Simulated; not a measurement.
A set of 12 reactions (hydrolysis), with CCSD(T)/CBS values in kJ/mol:

```csv
reaction,ΔE
`CC1CC1` + H₂O → `OC1CC1` + CH₄,43.8
`[CH3][Zn][CH2]Cl` + H₂O → `[CH3][Zn][CH2]O` + HCl,60.3
`N#CC[SeH]` + H₂O → `OC[SeH]` + `C#N`,66.1
`SCOBCl` + H₂O → `OBCl` + `OCS`,6.7
`CN[SiH](C)F` + H₂O → `C[SiH](O)F` + CH₃NH₂,-38.3
`FCN[SiH2]F` + H₂O → `OCF` + `N[SiH2]F`,10.2
`[CH3][In]([Cl])[SeH]` + H₂O → `[CH3][In]([OH])[Cl]` + H₂Se,90.1
`NCCC=O` + H₂O → `NCCO` + `C=O`,75.7
`[F][GeH2][SiH2]Cl` + H₂O → `[OH][GeH2][F]` + `[SiH3]Cl`,-33.8
`CC(Cl)[SiH2]N` + H₂O → `CC(O)Cl` + `N[SiH3]`,65.4
`CB/C(F)=C\O` + H₂O → `CBO` + `O/C=C\F`,-117.1
`[SiH3][CH](Cl)[AlH][SH]` + H₂O → `OC([SiH3])Cl` + `[AlH2][SH]`,105.0
```

Computed with an electronic-structure code on PBE0-D4/def2-TZVP structures; ΔE is electronic, products minus reactants. CCSD(T)/CBS is the MP2 limit (def2-TZVPP, def2-QZVPP) plus CCSD(T) − MP2 in def2-TZVPP, frozen cores. This one scheme is used for every species. Double bonds are as drawn, so ΔE can hold a change between cis and trans. Functionals use def2-TZVPP. B3LYP here is the variant with VWN-RPA as its local correlation; programs differ in this. Elements past krypton have def2 core potentials. For Ge, In, Se outer-core shells are correlated without core-valence functions, which leaves a few kJ/mol of doubt a bond. Scalar relativity is left out up to krypton. One conformer a species, not always the lowest. Close contacts that the SMILES don't draw, and that count in the energies: Al···Cl 2.52 Å in `[SiH3][CH](Cl)[AlH][SH]`.

(1) Give the mean, mean absolute and largest difference (level minus CCSD(T)/CBS, kJ/mol) for: PBE-D4, r2SCAN-D4, PBE0-D4, B3LYP-D4, ωB97X-V, B2PLYP, B3LYP, HF/def2-TZVPP, SCS-MP2/def2-TZVPP, CCSD/def2-TZVPP, CCSD(T)/def2-TZVPP, MP2/def2-QZVPP, SCS-MP2/def2-QZVPP, CCSD/CBS(def2). (Best estimate.)

The largest T1 diagnostic in the set is 0.015, for `C=O` (customary mark 0.02).

CCSD(T)/CBS is a level of theory with its own doubt, and the functionals carry their triple-zeta basis error, so these figures describe this set and don't rank the functionals.

Answers

(1) Computed: 
```
             level   mean  mean absolute  largest
            PBE-D4   -3.3            7.1     13.2
         r2SCAN-D4   -5.5            6.0    -13.9
           PBE0-D4   -1.5            5.1      9.8
          B3LYP-D4   -5.6            5.9    -14.6
           ωB97X-V   -7.7            7.7    -17.0
            B2PLYP   -8.2            8.2    -16.1
             B3LYP  -11.7           11.7    -27.3
     HF/def2-TZVPP  -15.1           15.5    -34.5
SCS-MP2/def2-TZVPP   -5.0            5.3    -16.7
   CCSD/def2-TZVPP   -5.4            5.4     -9.4
CCSD(T)/def2-TZVPP   -4.2            4.2     -7.4
    MP2/def2-QZVPP    2.7            4.0      7.6
SCS-MP2/def2-QZVPP   -2.7            3.2    -13.1
    CCSD/CBS(def2)   -1.2            1.4     -3.6
```

Wall-clock times of runs on species here (2 to 13 atoms): PBE-D4/def2-TZVPP single point (37 runs), 0.25 to 7.5 s each on 2 to 4 threads; B3LYP-D4/def2-TZVPP single point (37 runs), 0.25 to 14 s each on 2 to 4 threads; wB97X-V/def2-TZVPP single point (37 runs), 0.5 to 18 s each on 2 to 4 threads; CCSD(T)/def2-QZVPP single point (12 runs), 0.95 s to 4.8 min each on 2 to 4 threads, plus one NVIDIA H100 GPU for 2 of the runs; PBE0-D4/def2-TZVP relaxation (37 runs), 0.65 to 79 s each on 2 to 4 threads; PBE0-D4/def2-TZVP vibrational analysis (31 runs), 0.8 s to 4.9 min each on 2 to 4 threads. They ran on various AMD EPYC, Arm Neoverse and Intel Xeon processors (where recorded). Some hosts and some GPUs were shared with other jobs. The program was a development build.
